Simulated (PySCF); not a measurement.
PySCF input file for 1-bromo-1,1-dichloroethane (C₂H₃BrCl₂), SMILES CC(Cl)(Cl)Br, PBE/def2-TZVP. The structure is a stationary point at B3LYP-D3(BJ)/def2-SVP.

```python
import numpy as np
from pyscf import gto, scf, dft, lo
from pyscf.data import radii
from pyscf.prop.polarizability import rks as pol

mol = gto.M(
    atom='''
    C    -0.69755987    1.78583380   -0.00000001
    C    -0.48430561    0.28553866   -0.00000000
    Cl   -1.22238376   -0.44356161   -1.46278160
    Cl   -1.22238376   -0.44356160    1.46278160
    Br    1.45460530   -0.10832504    0.00000000
    H    -0.24078685    2.22505029   -0.89736060
    H    -0.24078685    2.22505029    0.89736057
    H    -1.77737122    1.99413561   -0.00000001
    ''',
    basis='def2-TZVP',
    charge=0,
    spin=0,
    symmetry=True,
    max_memory=1600,
    verbose=4,
)
mf = dft.RKS(mol, xc='pbe').density_fit(auxbasis='def2-universal-jkfit')
mf.grids.level = 3
mf.conv_tol = 1e-10
mf.max_cycle = 100
mf.kernel()
mf.analyze()

# [left out here: the lines that compute and print the populations, bond orders and multipoles]
```

Output:

```
PySCF version 2.14.0

[INPUT] verbose = 4
[INPUT] num. atoms = 8
[INPUT] num. electrons = 84
[INPUT] charge = 0
[INPUT] spin (= nelec alpha-beta = 2S) = 0
[INPUT] symmetry True subgroup None
[INPUT] Mole.unit = angstrom
[INPUT] Symbol           X                Y                Z      unit          X                Y                Z       unit  Magmom
[INPUT]  1 C     -0.697559870000   1.785833800000  -0.000000010000 AA   -1.318197109787   3.374736785991  -0.000000018897 Bohr   0.0
[INPUT]  2 C     -0.484305610000   0.285538660000   0.000000000000 AA   -0.915204963490   0.539589865375   0.000000000000 Bohr   0.0
[INPUT]  3 Cl    -1.222383760000  -0.443561610000  -1.462781600000 AA   -2.309970525516  -0.838209962271  -2.764256604053 Bohr   0.0
[INPUT]  4 Cl    -1.222383760000  -0.443561600000   1.462781600000 AA   -2.309970525516  -0.838209943374   2.764256604053 Bohr   0.0
[INPUT]  5 Br     1.454605300000  -0.108325040000   0.000000000000 AA    2.748805636341  -0.204704658033   0.000000000000 Bohr   0.0
[INPUT]  6 H     -0.240786850000   2.225050290000  -0.897360600000 AA   -0.455021200897   4.204735661484  -1.695765768975 Bohr   0.0
[INPUT]  7 H     -0.240786850000   2.225050290000   0.897360570000 AA   -0.455021200897   4.204735661484   1.695765712284 Bohr   0.0
[INPUT]  8 H     -1.777371220000   1.994135610000  -0.000000010000 AA   -3.358744827484   3.768370158142  -0.000000018897 Bohr   0.0

nuclear repulsion = 513.22460379162
point group symmetry = Cs
symmetry origin: [-3.14954343e-09 -4.49934767e-10 -2.24967400e-09]
symmetry axis x: [1.00000000e+00 1.38417331e-09 1.15062309e-09]
symmetry axis y: [ 1.38417331e-09 -1.00000000e+00  1.62418146e-09]
symmetry axis z: [-1.1506231e-09  1.6241818e-09  1.0000000e+00]
num. orbitals of irrep A' = 122
num. orbitals of irrep A" = 80
number of shells = 76
number of NR pGTOs = 345
number of NR cGTOs = 202
basis = def2-TZVP
ecp = {}


[settings echo left out]
init E= -3571.00496602961
[...]
MO #160 (A" #64), energy= 2.68775208319579 occ= 0
MO #161 (A' #97), energy= 2.787603214869 occ= 0
MO #162 (A' #98), energy= 2.85983450625351 occ= 0
MO #163 (A' #99), energy= 2.91839950833647 occ= 0
MO #164 (A" #65), energy= 2.98756397548393 occ= 0
MO #165 (A' #100), energy= 3.01024575813794 occ= 0
MO #166 (A" #66), energy= 3.13636852009745 occ= 0
MO #167 (A' #101), energy= 3.14555142763779 occ= 0
MO #168 (A' #102), energy= 3.18462158111876 occ= 0
MO #169 (A" #67), energy= 3.25132316077888 occ= 0
MO #170 (A' #103), energy= 3.30009739874538 occ= 0
MO #171 (A" #68), energy= 3.31272877796029 occ= 0
MO #172 (A" #69), energy= 3.44203308550951 occ= 0
MO #173 (A' #104), energy= 3.4582817287918 occ= 0
MO #174 (A' #105), energy= 3.51407270026518 occ= 0
MO #175 (A" #70), energy= 3.53335151408517 occ= 0
MO #176 (A" #71), energy= 3.66610328136861 occ= 0
MO #177 (A' #106), energy= 3.68308765479503 occ= 0
MO #178 (A' #107), energy= 3.80908472091468 occ= 0
MO #179 (A" #72), energy= 3.81748903401486 occ= 0
MO #180 (A' #108), energy= 3.85315674928238 occ= 0
MO #181 (A" #73), energy= 3.88331720266962 occ= 0
MO #182 (A' #109), energy= 3.93195070586177 occ= 0
MO #183 (A" #74), energy= 3.9983284173159 occ= 0
MO #184 (A' #110), energy= 4.06097720557879 occ= 0
MO #185 (A" #75), energy= 4.12970671004682 occ= 0
MO #186 (A' #111), energy= 4.1446126090246 occ= 0
MO #187 (A' #112), energy= 4.2508044324613 occ= 0
MO #188 (A" #76), energy= 4.26613221278802 occ= 0
MO #189 (A' #113), energy= 4.31895203784962 occ= 0
MO #190 (A' #114), energy= 4.48908686172379 occ= 0
MO #191 (A' #115), energy= 4.65798686808462 occ= 0
MO #192 (A' #116), energy= 7.4031241798588 occ= 0
MO #193 (A" #77), energy= 10.5238146863211 occ= 0
MO #194 (A' #117), energy= 10.5366729944447 occ= 0
MO #195 (A" #78), energy= 10.5638122122 occ= 0
MO #196 (A' #118), energy= 10.5744988972594 occ= 0
MO #197 (A" #79), energy= 11.0346740589314 occ= 0
MO #198 (A' #119), energy= 11.0709222146288 occ= 0
MO #199 (A' #120), energy= 21.5963571931423 occ= 0
MO #200 (A' #121), energy= 22.0222673617829 occ= 0
MO #201 (A" #80), energy= 25.0434636027208 occ= 0
MO #202 (A' #122), energy= 25.0983399795719 occ= 0
 ** Mulliken pop on meta-lowdin orthogonal AOs  **
 ** Mulliken pop  **
pop of  0 C 1s            1.99985
pop of  0 C 2s            1.04461
pop of  0 C 3s            0.00226
pop of  0 C 4s            0.00105
pop of  0 C 5s            0.00004
pop of  0 C 2px           1.14741
pop of  0 C 2py           0.97728
pop of  0 C 2pz           1.15275
pop of  0 C 3px           0.00275
pop of  0 C 3py           0.00382
pop of  0 C 3pz           0.00301
pop of  0 C 4px           0.00032
pop of  0 C 4py           0.00056
pop of  0 C 4pz           0.00027
pop of  0 C 3dxy          0.00037
pop of  0 C 3dyz          0.00059
pop of  0 C 3dz^2         0.00144
pop of  0 C 3dxz          0.00121
pop of  0 C 3dx2-y2       0.00157
pop of  0 C 4dxy          0.00029
pop of  0 C 4dyz          0.00044
pop of  0 C 4dz^2         0.00012
pop of  0 C 4dxz          0.00011
pop of  0 C 4dx2-y2       0.00016
pop of  0 C 4f-3          0.00042
pop of  0 C 4f-2          0.00008
pop of  0 C 4f-1          0.00064
pop of  0 C 4f+0          0.00002
pop of  0 C 4f+1          0.00078
pop of  0 C 4f+2          0.00004
pop of  0 C 4f+3          0.00035
pop of  1 C 1s            1.99988
pop of  1 C 2s            1.10996
pop of  1 C 3s            0.00363
pop of  1 C 4s            0.00172
pop of  1 C 5s            0.00012
pop of  1 C 2px           0.89775
pop of  1 C 2py           1.01801
pop of  1 C 2pz           0.86866
pop of  1 C 3px           0.00243
pop of  1 C 3py           0.00292
pop of  1 C 3pz           0.00370
pop of  1 C 4px           0.00116
pop of  1 C 4py           0.00067
pop of  1 C 4pz           0.00080
pop of  1 C 3dxy          0.00317
pop of  1 C 3dyz          0.00322
pop of  1 C 3dz^2         0.00456
pop of  1 C 3dxz          0.00511
pop of  1 C 3dx2-y2       0.00322
pop of  1 C 4dxy          0.00014
pop of  1 C 4dyz          0.00011
pop of  1 C 4dz^2         0.00007
pop of  1 C 4dxz          0.00012
pop of  1 C 4dx2-y2       0.00010
pop of  1 C 4f-3          0.00042
pop of  1 C 4f-2          0.00009
pop of  1 C 4f-1          0.00072
pop of  1 C 4f+0          0.00014
pop of  1 C 4f+1          0.00067
pop of  1 C 4f+2          0.00013
pop of  1 C 4f+3          0.00034
pop of  2 Cl 1s           1.99999
pop of  2 Cl 2s           1.99963
pop of  2 Cl 3s           1.89191
pop of  2 Cl 4s           0.00265
pop of  2 Cl 5s           0.00022
pop of  2 Cl 2px          1.99989
pop of  2 Cl 2py          1.99989
pop of  2 Cl 2pz          1.99987
pop of  2 Cl 3px          1.81909
pop of  2 Cl 3py          1.85055
pop of  2 Cl 3pz          1.46138
pop of  2 Cl 4px          0.00226
pop of  2 Cl 4py          0.00235
pop of  2 Cl 4pz          0.00351
pop of  2 Cl 5px          0.00016
pop of  2 Cl 5py          0.00018
pop of  2 Cl 5pz          0.00031
pop of  2 Cl 6px          0.00011
pop of  2 Cl 6py          0.00012
pop of  2 Cl 6pz          0.00007
pop of  2 Cl 3dxy         0.00141
pop of  2 Cl 3dyz         0.00381
pop of  2 Cl 3dz^2        0.00415
pop of  2 Cl 3dxz         0.00410
pop of  2 Cl 3dx2-y2      0.00158
pop of  2 Cl 4dxy         0.00009
pop of  2 Cl 4dyz         0.00014
pop of  2 Cl 4dz^2        0.00025
pop of  2 Cl 4dxz         0.00013
pop of  2 Cl 4dx2-y2      0.00012
pop of  2 Cl 4f-3         0.00004
pop of  2 Cl 4f-2         0.00023
pop of  2 Cl 4f-1         0.00025
pop of  2 Cl 4f+0         0.00021
pop of  2 Cl 4f+1         0.00027
pop of  2 Cl 4f+2         0.00015
pop of  2 Cl 4f+3         0.00004
pop of  3 Cl 1s           1.99999
pop of  3 Cl 2s           1.99963
pop of  3 Cl 3s           1.89191
pop of  3 Cl 4s           0.00265
pop of  3 Cl 5s           0.00022
pop of  3 Cl 2px          1.99989
pop of  3 Cl 2py          1.99989
pop of  3 Cl 2pz          1.99987
pop of  3 Cl 3px          1.81909
pop of  3 Cl 3py          1.85055
pop of  3 Cl 3pz          1.46138
pop of  3 Cl 4px          0.00226
pop of  3 Cl 4py          0.00235
pop of  3 Cl 4pz          0.00351
pop of  3 Cl 5px          0.00016
pop of  3 Cl 5py          0.00018
pop of  3 Cl 5pz          0.00031
pop of  3 Cl 6px          0.00011
pop of  3 Cl 6py          0.00012
pop of  3 Cl 6pz          0.00007
pop of  3 Cl 3dxy         0.00141
pop of  3 Cl 3dyz         0.00381
pop of  3 Cl 3dz^2        0.00415
pop of  3 Cl 3dxz         0.00410
pop of  3 Cl 3dx2-y2      0.00158
pop of  3 Cl 4dxy         0.00009
pop of  3 Cl 4dyz         0.00014
pop of  3 Cl 4dz^2        0.00025
pop of  3 Cl 4dxz         0.00013
pop of  3 Cl 4dx2-y2      0.00012
pop of  3 Cl 4f-3         0.00004
pop of  3 Cl 4f-2         0.00023
pop of  3 Cl 4f-1         0.00025
pop of  3 Cl 4f+0         0.00021
pop of  3 Cl 4f+1         0.00027
pop of  3 Cl 4f+2         0.00015
pop of  3 Cl 4f+3         0.00004
pop of  4 Br 1s           1.99997
pop of  4 Br 2s           1.99923
pop of  4 Br 3s           1.99805
pop of  4 Br 4s           1.93968
pop of  4 Br 5s           0.00222
pop of  4 Br 6s           0.00185
pop of  4 Br 2px          1.99998
pop of  4 Br 2py          1.99998
pop of  4 Br 2pz          1.99998
pop of  4 Br 3px          1.99957
pop of  4 Br 3py          1.99975
pop of  4 Br 3pz          1.99975
pop of  4 Br 4px          1.17983
pop of  4 Br 4py          1.94441
pop of  4 Br 4pz          1.96433
pop of  4 Br 5px          0.00341
pop of  4 Br 5py          0.00201
pop of  4 Br 5pz          0.00173
pop of  4 Br 6px          0.00037
pop of  4 Br 6py          0.00020
pop of  4 Br 6pz          0.00018
pop of  4 Br 3dxy         1.99986
pop of  4 Br 3dyz         1.99989
pop of  4 Br 3dz^2        1.99988
pop of  4 Br 3dxz         1.99987
pop of  4 Br 3dx2-y2      1.99986
pop of  4 Br 4dxy         0.00182
pop of  4 Br 4dyz         0.00044
pop of  4 Br 4dz^2        0.00168
pop of  4 Br 4dxz         0.00213
pop of  4 Br 4dx2-y2      0.00368
pop of  4 Br 5dxy         0.00034
pop of  4 Br 5dyz         0.00005
pop of  4 Br 5dz^2        0.00005
pop of  4 Br 5dxz         0.00049
pop of  4 Br 5dx2-y2      0.00016
pop of  4 Br 6dxy         0.00002
pop of  4 Br 6dyz         0.00001
pop of  4 Br 6dz^2        0.00002
pop of  4 Br 6dxz         0.00002
pop of  4 Br 6dx2-y2      0.00004
pop of  4 Br 4f-3         0.00032
pop of  4 Br 4f-2         0.00007
pop of  4 Br 4f-1         0.00003
pop of  4 Br 4f+0         0.00013
pop of  4 Br 4f+1         0.00030
pop of  4 Br 4f+2         0.00019
pop of  4 Br 4f+3         0.00040
pop of  5 H 1s            0.84879
pop of  5 H 2s            0.00434
pop of  5 H 3s            0.00284
pop of  5 H 2px           0.00014
pop of  5 H 2py           0.00018
pop of  5 H 2pz           0.00043
pop of  6 H 1s            0.84879
pop of  6 H 2s            0.00434
pop of  6 H 3s            0.00284
pop of  6 H 2px           0.00014
pop of  6 H 2py           0.00018
pop of  6 H 2pz           0.00043
pop of  7 H 1s            0.84971
pop of  7 H 2s            0.00449
pop of  7 H 3s            0.00284
pop of  7 H 2px           0.00062
pop of  7 H 2py           0.00009
pop of  7 H 2pz           0.00004
 [note: PySCF takes these on meta-Lowdin orbitals]
 ** Mulliken atomic charges  **
charge of    0C =     -0.34462
charge of    1C =      0.06627
charge of    2Cl =     -0.05110
charge of    3Cl =     -0.05110
charge of    4Br =     -0.04822
charge of    5H =      0.14328
charge of    6H =      0.14328
charge of    7H =      0.14222
Dipole moment(X, Y, Z, Debye): -0.36093,  1.71448, -0.00000
Mulliken charges [-0.3391  0.1154 -0.0639 -0.0639 -0.0659  0.1398  0.1398  0.1379] spin [0. 0. 0. 0. 0. 0. 0. 0.]
lowdin charges [-0.3565 -1.0053  0.3472  0.3472  0.2605  0.1357  0.1357  0.1354] spin [0. 0. 0. 0. 0. 0. 0. 0.]
meta_lowdin charges [-0.3446  0.0663 -0.0511 -0.0511 -0.0482  0.1433  0.1433  0.1422] spin [0. 0. 0. 0. 0. 0. 0. 0.]
IAO charges [-0.4319 -0.0037 -0.033  -0.033  -0.0176  0.1734  0.1734  0.1724] spin [0. 0. 0. 0. 0. 0. 0. 0.]
bond order C1-C2: Mayer 1.005, Wiberg (Lowdin) 1.346
bond order C1-Cl3: Mayer 0.006, Wiberg (Lowdin) 0.152
bond order C2-Cl3: Mayer 1.117, Wiberg (Lowdin) 1.621
bond order C1-Cl4: Mayer 0.006, Wiberg (Lowdin) 0.152
bond order C2-Cl4: Mayer 1.117, Wiberg (Lowdin) 1.621
bond order Cl3-Cl4: Mayer 0.042, Wiberg (Lowdin) 0.123
bond order C1-Br5: Mayer 0.006, Wiberg (Lowdin) 0.164
bond order C2-Br5: Mayer 1.054, Wiberg (Lowdin) 1.495
bond order Cl3-Br5: Mayer 0.048, Wiberg (Lowdin) 0.140
bond order Cl4-Br5: Mayer 0.048, Wiberg (Lowdin) 0.140
bond order C1-H6: Mayer 0.945, Wiberg (Lowdin) 0.885
bond order C1-H7: Mayer 0.945, Wiberg (Lowdin) 0.885
bond order C1-H8: Mayer 0.941, Wiberg (Lowdin) 0.882
dipole / D [-0.3609  1.7145 -0.    ] traceless quadrupole (Buckingham) / D A [[-0.7973 -1.9915  0.    ]
 [-1.9915  2.5754 -0.    ]
 [ 0.     -0.     -1.7781]]
ESP charges [-0.6666 -0.3012  0.0629  0.0629  0.0451  0.2636  0.2636  0.2696]
Isotropic polarizability 71.1923422057
Polarizability anisotropy 15.336804761
```

Self-consistency was reached.
